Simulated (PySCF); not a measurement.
C5H8F2GeO.
Numbering: `[F:1][CH:2]([F:3])[O:4][C@@H:5]1[CH:6]=[CH:7][CH2:8][GeH2:9]1` (hydrogens: H10 on C2; H11 on C5; H12 on C6; H13 on C7; H14, H15 on C8; H16, H17 on Ge9)

Method: PySCF, PBE0-D3(BJ)/def2-SVP geometry optimisation, gas phase.

Question: Give the optimised bond lengths and angles.

Answer: 
| bond | length (Å) |
| --- | --- |
| F1–C2 | 1.361 |
| C2–F3 | 1.330 |
| C2–O4 | 1.345 |
| O4–C5 | 1.425 |
| C5–C6 | 1.497 |
| C6=C7 | 1.341 |
| C7–C8 | 1.502 |
| C8–Ge9 | 1.972 |
| C5–Ge9 | 1.998 |
| C2–H10 | 1.109 |
| C5–H11 | 1.110 |
| C6–H12 | 1.095 |
| C7–H13 | 1.096 |
| C8–H14 | 1.103 |
| C8–H15 | 1.101 |
| Ge9–H16 | 1.534 |
| Ge9–H17 | 1.538 |

A selection of angles:
| angle | degrees |
| --- | --- |
| F1–C2–F3 | 107.6 |
| F1–C2–O4 | 110.9 |
| F1–C2–H10 | 107.0 |
| F3–C2–O4 | 108.0 |
| F3–C2–H10 | 109.8 |
| O4–C2–H10 | 113.4 |
| C2–O4–C5 | 114.8 |
| O4–C5–C6 | 109.3 |
| O4–C5–Ge9 | 115.6 |
| O4–C5–H11 | 108.5 |
| C6–C5–Ge9 | 102.4 |
| C6–C5–H11 | 110.1 |
| Ge9–C5–H11 | 110.8 |
| C5–C6–C7 | 120.1 |
| C5–C6–H12 | 118.2 |
| C7–C6–H12 | 121.8 |
| C6–C7–C8 | 120.9 |
| C6–C7–H13 | 119.8 |
| C8–C7–H13 | 119.2 |
| C7–C8–Ge9 | 102.6 |
| C7–C8–H14 | 111.4 |
| C7–C8–H15 | 111.8 |
| Ge9–C8–H14 | 110.6 |
| Ge9–C8–H15 | 114.1 |
| H14–C8–H15 | 106.5 |
| C8–Ge9–H16 | 113.1 |
| C8–Ge9–H17 | 114.0 |
| C5–Ge9–C8 | 92.3 |
| C5–Ge9–H16 | 111.8 |
| C5–Ge9–H17 | 113.4 |
| H16–Ge9–H17 | 111.0 |

Torsions: F1–C2–O4–C5 -67° (synclinal); C2–O4–C5–C6 -163° (antiperiplanar); O4–C5–C6–C7 -132° (anticlinal); C5–C6–C7–C8 1° (synperiplanar); C6–C7–C8–Ge9 8° (synperiplanar); C7–C8–Ge9–C5 -11° (synperiplanar); O4–C5–Ge9–C8 130° (anticlinal).

The 2 C–Ge bonds span 1.972 Å (C8–Ge9, drawn single) to 1.998 Å (C5–Ge9, drawn single), a spread of 0.026 Å. The 5-membered ring C5–C6–C7–C8–Ge9 has internal angles of 92.3° to 120.9° (sum 538°, against 540° for a flat polygon); it is puckered, 0.07 Å rms from its mean plane, widest ring torsion 11°. Ge9 (germanium bonded to 2 C and 2 H) has angles from 92.3° to 114.0°. The 3 C–C bonds span 1.341 Å (C6=C7, drawn double) to 1.502 Å (C7–C8, drawn single), a spread of 0.161 Å. Of the pairs four or more bonds apart, H10···H11 is among the closest relative to their van der Waals radii: 2.26 Å, 94 % of the sum of Bondi's values. The 2 C–F bonds span 1.330 Å (C2–F3, drawn single) to 1.361 Å (F1–C2, drawn single), a spread of 0.031 Å. The 2 C–O bonds span 1.345 Å (C2–O4, drawn single) to 1.425 Å (O4–C5, drawn single), a spread of 0.080 Å.

Point group: C1 (no symmetry element, even within 0.4 Å). No frequency check. The numbers are those of one conformer.

The PBE0-D3(BJ)/def2-SVP geometry optimisation behind this (17 atoms in its input) took 5.2 min of wall time on one thread of Arm Neoverse N1, with a peak memory of 0.83 GiB. The host was shared with other jobs.
